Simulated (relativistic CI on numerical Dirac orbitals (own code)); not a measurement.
Electric-dipole lines of Es LVI

These numbers are calculated, not measured: Dirac-Coulomb-Breit CI, KLI orbitals optimised for each configuration, model QED, unscaled Slater integrals (own radial code, finite nucleus).

CI space (outside the closed core [Ar] 3d10): 4s2.4p6.4d8, 4s2.4p6.4d7.4f, 4s2.4p5.4d9, 4s2.4p5.4d8.4f, 4s.4p6.4d9, 4s.4p6.4d8.4f, 4s2.4p6.4d7.5s, 4s2.4p6.4d6.4f.5s, 4s2.4p6.4d7.5p, 4s2.4p5.4d8.5s, 4s2.4p6.4d7.5f, 4s2.4p6.4d6.5s.5p, 4p6.4d9.4f, 4s.4p6.4d7.4f.5s, 4s2.4p5.4d8.5d, 4s2.4p6.4d7.6p, 4s.4p6.4d8.5p, 4s2.4p5.4d8.5g, 4s2.4p6.4d7.6f, 4p6.4d9.5p, 4s2.4p5.4d8.6s, 4p6.4d8.4f.5s, 4s2.4p6.4d7.7p, 4p6.4d10, 4p5.4d10.4f, 4p6.4d9.5s, 4p5.4d10.5s, 4p5.4d9.4f.5s. Double excitations out of closed p, d and f shells are left out; levels of such configurations are missing from the list, as are those of other unlisted configurations, and high levels can miss mixing partners. These lack a partner that the ground configuration has and come out too high: 4s2.4p5.4d8.5d, 4s2.4p5.4d8.5g, 4s2.4p5.4d8.6s.

| λ vac (nm) | Lower | Upper | A (s⁻¹) | log gf | S velocity/length |
| --- | --- | --- | --- | --- | --- |
| 2.7157 | 4s2.4p6.4d8 3F_4 [1] | 4s2.4p6.4d7.4f 3D°_3 [145] | 6.62e+12 | 0.71 | 0.80 |
| 2.7381 | 4s2.4p6.4d8 3F_4 [1] | 4s2.4p6.4d7.4f 3D°_3 [139] | 1.85e+12 | 0.16 | 0.77 |
| 2.7394 | 4s2.4p6.4d8 1D_2 [2] | 4s2.4p6.4d7.4f 3D°_2 [149] | 4.96e+12 | 0.45 | 0.77 |
| 2.7401 | 4s2.4p6.4d8 3F_3 [4] | 4s2.4p6.4d7.4f 3G°_3 [205] | 3.29e+12 | 0.41 | 0.75 |
| 2.7458 | 4s2.4p6.4d8 1D_2 [2] | 4s2.4p6.4d7.4f 3P°_2 [147] | 4.51e+12 | 0.41 | 0.79 |
| 2.7458 | 4s2.4p6.4d8 1D_2 [2] | 4s2.4p6.4d7.4f 1P°_1 [146] | 6.94e+12 | 0.37 | 0.70 |
| 2.7494 | 4s2.4p6.4d8 1D_2 [2] | 4s2.4p6.4d7.4f 3D°_3 [145] | 3.86e+12 | 0.49 | 0.79 |
| 2.7540 | 4s2.4p6.4d8 3F_4 [1] | 4s2.4p6.4d7.4f 3F°_4 [133] | 8.21e+12 | 0.92 | 0.73 |
| 2.7542 | 4s2.4p6.4d8 1S_0 [3] | 4s2.4p6.4d7.4f 1P°_1 [151] | 9.07e+12 | 0.49 | 0.76 |
| 2.7603 | 4s2.4p6.4d8 3P_1 [6] | 4s2.4p6.4d7.4f 3D°_1 [211] | 6.45e+12 | 0.34 | 0.77 |
| 2.7639 | 4s2.4p6.4d8 3P_2 [5] | 4s2.4p6.4d7.4f 3F°_2 [207] | 4.35e+12 | 0.40 | 0.74 |
| 2.7682 | 4s2.4p6.4d8 1D_2 [2] | 4s2.4p6.4d7.4f 3D°_3 [140] | 3.12e+12 | 0.40 | 0.75 |
| 2.7688 | 4s2.4p6.4d8 3F_4 [1] | 4s2.4p6.4d7.4f 3G°_5 [132] | 7.59e+12 | 0.98 | 0.80 |
| 2.7733 | 4s2.4p6.4d8 3F_3 [4] | 4s2.4p6.4d7.4f 3D°_2 [200] | 4.31e+12 | 0.40 | 0.71 |
| 2.7755 | 4s2.4p6.4d8 1G_4 [7] | 4s2.4p6.4d7.4f 1H°_5 [209] | 7.47e+12 | 0.98 | 0.82 |
| 2.7909 | 4s2.4p6.4d8 3F_3 [4] | 4s2.4p6.4d7.4f 3G°_4 [197] | 7.05e+12 | 0.87 | 0.79 |
| 2.7951 | 4s2.4p6.4d8 3P_2 [5] | 4s2.4p6.4d7.4f 1F°_3 [203] | 4.18e+12 | 0.54 | 0.76 |
| 2.7977 | 4s2.4p6.4d8 1G_4 [7] | 4s2.4p6.4d7.4f 1G°_4 [204] | 6.59e+12 | 0.84 | 0.68 |
| 2.8007 | 4s2.4p6.4d8 3F_2 [8] | 4s2.4p6.4d7.4f 3G°_3 [222] | 8.06e+12 | 0.82 | 0.78 |
| 2.8099 | 4s2.4p6.4d8 3P_2 [5] | 4s2.4p6.4d7.4f 3S°_1 [201] | 5.17e+12 | 0.26 | 0.68 |
| 2.8140 | 4s2.4p6.4d8 1G_4 [7] | 4s2.4p6.4d7.4f 1F°_3 [203] | 2.86e+12 | 0.38 | 0.72 |
| 2.9416 | 4s2.4p6.4d8 3F_2 [8] | 4s2.4p6.4d7.4f 3F°_2 [217] | 4.04e+12 | 0.42 | 0.70 |
| 3.1537 | 4s2.4p6.4d7.4f 3I°_7 [30] | 4s2.4p5.4d8.4f 3H_6 [306] | 3.16e+12 | 0.79 | 0.86 |
| 3.1538 | 4s2.4p6.4d7.4f 3H°_6 [15] | 4s2.4p5.4d8.4f 3G_5 [277] | 2.17e+12 | 0.55 | 0.86 |
| 3.1590 | 4s2.4p6.4d7.4f 5I°_8 [27] | 4s2.4p5.4d8.4f 5H_7 [303] | 3.84e+12 | 0.94 | 0.87 |
| 3.1643 | 4s2.4p6.4d7.4f 3I°_7 [16] | 4s2.4p5.4d8.4f 3H_6 [276] | 3.37e+12 | 0.82 | 0.86 |
| 3.1714 | 4s2.4p6.4d7.4f 5G°_5 [11] | 4s2.4p5.4d8.4f 3G_4 [265] | 2.49e+12 | 0.53 | 0.85 |
| 3.3399 | 4s2.4p6.4d7.4f 3H°_6 [15] | 4s2.4p5.4d8.4f 3H_6 [248] | 1.74e+12 | 0.58 | 0.92 |
| 3.3563 | 4s2.4p6.4d7.4f 3I°_7 [16] | 4s2.4p5.4d8.4f 3I_7 [247] | 1.89e+12 | 0.68 | 0.93 |
| 3.4260 | 4s2.4p6.4d8 3F_4 [1] | 4s2.4p6.4d7.4f 3G°_5 [39] | 6.89e+11 | 0.13 | 0.76 |

Terms are leading LS components. Brackets give the number of a level in order of energy, since labels repeat. The list gives strong lines, with weight on those to low levels, among the lowest 400 of 5120 levels, so that lines to higher ones, which can be the strongest, are missing. Levels whose partners in the same complex of configurations lie outside the list can be far off, and so can their lines. Rates are taken at the computed energies, electric ones in the length gauge. A velocity-to-length ratio far from 1 marks an uncertain rate.

At this charge energies of transitions that change n are usually good to better than 1 %, and those within a shell (Δn = 0) to a few per cent.

LS names give the leading component of a level, which can be under half, so a name can repeat, a term be missing and a line seem to break the LS rules.

The run behind this took 5.5 s (wall time) on one thread of Arm Neoverse V2. The host was shared with other jobs, which can slow a run.
